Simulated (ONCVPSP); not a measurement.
## Pseudopotential generation for Tb (Z = 65): ONCV, PBE, scalar-relativistic.

The input file (ONCVPSP 4.0.1):

```
# ATOM AND REFERENCE CONFIGURATION
# atsym  z   nc   nv     iexc    psfile
  Tb 65.00   10    4        4      upf
#
#   n    l    f
    1    0    2.00
    2    0    2.00
    2    1    6.00
    3    0    2.00
    3    1    6.00
    3    2   10.00
    4    0    2.00
    4    1    6.00
    4    2   10.00
    4    3    8.00
    5    0    2.00
    5    1    6.00
    5    2    1.00
    6    0    2.00
#
# PSEUDOPOTENTIAL AND OPTIMIZATION
# lmax
    2
#
#   l,   rc,      ep,       ncon, nbas, qcut
    0    2.20    0.00    4    8    5.90
    1    2.50    0.00    5   10    6.10
    2    2.80    0.00    3    8    5.20
#
# LOCAL POTENTIAL
# lloc, lpopt,  rc(5),   dvloc0
    4    5    1.75    1.00
#
# VANDERBILT-KLEINMAN-BYLANDER PROJECTORs
# l, nproj, debl
    0    3    1.10
    1    2    2.80
    2    2    4.00
#
# MODEL CORE CHARGE
# icmod, fcfact, rcfact
    0    0.00    0.00
#
# LOG DERIVATIVE ANALYSIS
# epsh1, epsh2, depsh
   -3.00    5.00    0.02
#
# OUTPUT GRID
# rlmax, drl
    6.00    0.01
#
# TEST CONFIGURATIONS
# ncnf
    4
# nvcnf
#   n    l    f
    4
    5    0    2.00
    5    1    6.00
    5    2    1.00
    6    0    1.00
#
    4
    5    0    2.00
    5    1    6.00
    5    2    1.00
    6    0    0.00
#
    4
    5    0    2.00
    5    1    6.00
    5    2    0.00
    6    0    0.00
#
    4
    5    0    2.00
    5    1    5.00
    5    2    1.00
    6    0    2.00
#
```

Command:

```bash
oncvpsp.x < Tb.dat > Tb.out
```

Output (shortened: citation, most of the input echo, consistency checks and plot data are left out):

```
ONCVPSP  (Optimized Norm-Conservinng Vanderbilt PSeudopotential)
scalar-relativistic version 4.0.1

#   n    l    f        energy (Ha)
    1    0    2.00    -1.9061389E+03
    2    0    2.00    -3.1618985E+02
    2    1    6.00    -2.8096581E+02
    3    0    2.00    -7.0356182E+01
    3    1    6.00    -5.9495645E+01
    3    2   10.00    -4.5352339E+01
    4    0    2.00    -1.4148191E+01
    4    1    6.00    -1.0568174E+01
    4    2   10.00    -5.6550368E+00
    4    3    8.00    -3.2962952E-01
    5    0    2.00    -1.8842955E+00
    5    1    6.00    -1.0249071E+00
    5    2    1.00    -8.9064890E-02
    6    0    2.00    -1.5414008E-01

Reference configufation results
  iterations    33
  all-electron total energy (Ha)   -1.17087901D+04

Begin loop to  construct optimized pseudo wave functions
and semi-local pseudopoentials for all angular momenta

   Wellstate for l =  0  n =  7
     eigenvalue =   0.9459
     asymptotic potential =   1.4459
     half-point radius =  4.3736

Calculating optimized projector #   1

 for l=   0

    Fraction of norm inside rc  0.964663
    Optimizing pswf for qcut=   5.89 a_B^-1,  ecut=  17.37 Ha
    Residual kinetic energy error=  7.29D-07 Ha

    Energy error per electron        Cutoff
         Ha          eV             Ha
         0.01000     0.27211        8.04
         0.00100     0.02721       11.27
         0.00010     0.00272       13.54
         0.00001     0.00027       15.62

Calculating optimized projector #   2

 for l=   0

    Fraction of norm inside rc  0.071098
    Optimizing pswf for qcut=   5.89 a_B^-1,  ecut=  17.37 Ha
    Residual kinetic energy error=  1.25D-06 Ha

    Energy error per electron        Cutoff
         Ha          eV             Ha
         0.01000     0.27211        4.45
         0.00100     0.02721       10.35
         0.00010     0.00272       13.19
         0.00001     0.00027       15.64

Calculating optimized projector #   3

 for l=   0

    Fraction of norm inside rc  0.160035
    Optimizing pswf for qcut=   5.89 a_B^-1,  ecut=  17.37 Ha
    Residual kinetic energy error=  8.13D-06 Ha

    Energy error per electron        Cutoff
         Ha          eV             Ha
         0.01000     0.27211        8.76
         0.00100     0.02721       12.57
         0.00010     0.00272       15.24
         0.00001     0.00027       17.32

   Wellstate for l =  1  n =  8
     eigenvalue =   1.7751
     asymptotic potential =   2.2751
     half-point radius =  5.3377

Calculating optimized projector #   1

 for l=   1

    Fraction of norm inside rc  0.945493
    Optimizing pswf for qcut=   6.10 a_B^-1,  ecut=  18.61 Ha
    Residual kinetic energy error=  2.73D-07 Ha

    Energy error per electron        Cutoff
         Ha          eV             Ha
         0.01000     0.27211        5.52
         0.00100     0.02721        7.13
         0.00010     0.00272       11.43
         0.00001     0.00027       15.14

Calculating optimized projector #   2

 for l=   1

    Fraction of norm inside rc  0.151127
    Optimizing pswf for qcut=   6.10 a_B^-1,  ecut=  18.61 Ha
    Residual kinetic energy error=  2.40D-06 Ha

    Energy error per electron        Cutoff
         Ha          eV             Ha
         0.01000     0.27211        5.62
         0.00100     0.02721        7.81
         0.00010     0.00272       14.32
         0.00001     0.00027       16.99

   Wellstate for l =  2  n =  9
     eigenvalue =   3.9109
     asymptotic potential =   4.4109
     half-point radius =  5.0426

Calculating optimized projector #   1

 for l=   2

    Fraction of norm inside rc  0.580571
    Optimizing pswf for qcut=   5.21 a_B^-1,  ecut=  13.56 Ha
    Residual kinetic energy error=  1.01D-07 Ha

    Energy error per electron        Cutoff
         Ha          eV             Ha
         0.01000     0.27211        5.89
         0.00100     0.02721        8.10
         0.00010     0.00272        9.84
         0.00001     0.00027       11.14

Calculating optimized projector #   2

 for l=   2

    Fraction of norm inside rc  0.141642
    Optimizing pswf for qcut=   5.21 a_B^-1,  ecut=  13.56 Ha
    Residual kinetic energy error=  6.79D-05 Ha

    Energy error per electron        Cutoff
         Ha          eV             Ha
         0.01000     0.27211        8.98
         0.00100     0.02721       11.36
         0.00010     0.00272       13.95
         0.00001     0.00027       25.77

Construct Vanderbilt / Kleinmman-Bylander projectors

B matrix Hermiticity error, ll=   0
   1   2    1.4712E-04
   1   3   -3.2939E-04
   2   3    4.4910E-05

  Orthonormal projector coefficients -1.0940E+01  3.9336E+00  4.6237E-01

B matrix Hermiticity error, ll=   1
   1   2    2.3310E-04

  Orthonormal projector coefficients  2.8542E+00  3.2823E-01

B matrix Hermiticity error, ll=   2
   1   2   -1.2848E-04

  Orthonormal projector coefficients  4.1788E+00  5.3479E-01

Pseudoatom total energy  -37.738041

Diagnostic tests using Vanderbilt-Kleinman-Bylander pseudopotentials
  1 or more projectors used as specified by nproj input data

   l    rcore       rmatch      e in        delta e   norm test  slope test

   0   2.2101113   2.2772150  -1.8842955   0.0000280   0.9999680   0.9999690
   0   2.2101113   2.2772150  -0.1541401   0.0000018   1.0000304   1.0000192
   0   2.2101113   2.2772150   0.9458599   0.0000167   1.0001653   1.0001653

   1   2.5059462   2.5820321  -1.0249071   0.0000005   1.0000755   1.0000748
   1   2.5059462   2.5820321   1.7750929   0.0000145   1.0001557   1.0001557

   2   2.8075879   2.8928324  -0.0890649  -0.0000020   1.0000327   1.0000117
   2   2.8075879   2.8928324   3.9109351   0.0000556   1.0001700   1.0001700

 Testing for bound ghosts
   n   l    E NL Schr. Eq   E Basis Diag.   E Cutoff

       0                       -4.303416     71.91  WARNING - GHOST(-)
   1   0       -1.884268       -1.884267     71.91
   2   0       -0.154138       -0.129734     71.91

   2   1       -1.024907       -1.024906     79.94

   3   2       -0.089067       -0.087337     43.66

 Testing for highly-localized positive-energy ghosts
       l    <radius>/rc     E Basis Diag.   E Cutoff

Test configuration 0

   n   l     f        eae           eps        diff
   1   0  2.0000-1906.13887598
   2   0  2.0000 -316.18985362
   2   1  6.0000 -280.96581276
   3   0  2.0000  -70.35618238
   3   1  6.0000  -59.49564544
   3   2 10.0000  -45.35233908
   4   0  2.0000  -14.14819133
   4   1  6.0000  -10.56817405
   4   2 10.0000   -5.65503685
   4   3  8.0000   -0.32962952
   5   0  2.0000   -1.88429549   -1.88426752    2.80D-05
   5   1  6.0000   -1.02490714   -1.02490666    4.71D-07
   5   2  1.0000   -0.08906489   -0.08906691   -2.02D-06
   6   0  2.0000   -0.15414008   -0.15413824    1.84D-06

    Total energies and differences
      AE_ref= -1.17087901D+04  AE_tst= -1.17087901D+04  dif=  0.00D+00
      PS_ref= -3.77380408D+01  PS_tst= -3.77380408D+01  dif=  4.97D-14
      PSP excitation error= -4.97D-14

Test configuration 1

   n   l     f        eae           eps        diff
   1   0  2.0000-1906.37546752
   2   0  2.0000 -316.42526947
   2   1  6.0000 -281.20129875
   3   0  2.0000  -70.59125203
   3   1  6.0000  -59.73072375
   3   2 10.0000  -45.58740684
   4   0  2.0000  -14.38335707
   4   1  6.0000  -10.80335588
   4   2 10.0000   -5.89018950
   4   3  8.0000   -0.56462614
   5   0  2.0000   -2.11952201   -2.12126542   -1.74D-03
   5   1  6.0000   -1.25988912   -1.26111310   -1.22D-03
   5   2  1.0000   -0.30649046   -0.30667115   -1.81D-04
   6   0  1.0000   -0.34562874   -0.34535817    2.71D-04

    Total energies and differences
      AE_ref= -1.17087901D+04  AE_tst= -1.17085423D+04  dif=  2.48D-01
      PS_ref= -3.77380408D+01  PS_tst= -3.74902781D+01  dif=  2.48D-01
      PSP excitation error=  2.53D-05

Test configuration 2

   n   l     f        eae           eps        diff
   1   0  2.0000-1906.65453657
   2   0  2.0000 -316.70258389
   2   1  6.0000 -281.47873393
   3   0  2.0000  -70.86762818
   3   1  6.0000  -60.00711843
   3   2 10.0000  -45.86384516
   4   0  2.0000  -14.65994589
   4   1  6.0000  -11.08001136
   4   2 10.0000   -6.16687037
   4   3  8.0000   -0.84088100
   5   0  2.0000   -2.39595326   -2.40095624   -5.00D-03
   5   1  6.0000   -1.53451106   -1.53796251   -3.45D-03
   5   2  1.0000   -0.55789529   -0.55829416   -3.99D-04

    Total energies and differences
      AE_ref= -1.17087901D+04  AE_tst= -1.17080916D+04  dif=  6.99D-01
      PS_ref= -3.77380408D+01  PS_tst= -3.70401120D+01  dif=  6.98D-01
      PSP excitation error=  5.83D-04

Test configuration 3

psatom: WARNING lschvkbb convergence error n,l,iter=   3   2   4
ea(ii),et,emin,emax -9.708100E-02 -1.067891E-01 -1.067891E-01 -1.067891E-01
run_config: WARNING for fully non-local PS atom, stg. 1
 WARNING no output for configuration 4

Test configuration 4

   n   l     f        eae           eps        diff
   1   0  2.0000-1906.58611786
   2   0  2.0000 -316.62503271
   2   1  6.0000 -281.40247285
   3   0  2.0000  -70.78137324
   3   1  6.0000  -59.92107392
   3   2 10.0000  -45.77833839
   4   0  2.0000  -14.57511967
   4   1  6.0000  -10.99599877
   4   2 10.0000   -6.08360507
   4   3  8.0000   -0.75173241
   5   0  2.0000   -2.29147328   -2.31243805   -2.10D-02
   5   1  5.0000   -1.41388850   -1.42825532   -1.44D-02
   5   2  1.0000   -0.40371075   -0.40738534   -3.67D-03
   6   0  2.0000   -0.39749312   -0.39937493   -1.88D-03

    Total energies and differences
      AE_ref= -1.17087901D+04  AE_tst= -1.17075780D+04  dif=  1.21D+00
      PS_ref= -3.77380408D+01  PS_tst= -3.65179432D+01  dif=  1.22D+00
      PSP excitation error= -7.96D-03
```

Note: ghosts flagged at negative energy: s at -117.1 eV; no localised positive-energy state flagged. A true bound ghost makes a file unfit for plane-wave use.

The run took about 5.5 s on one core of a shared server CPU.
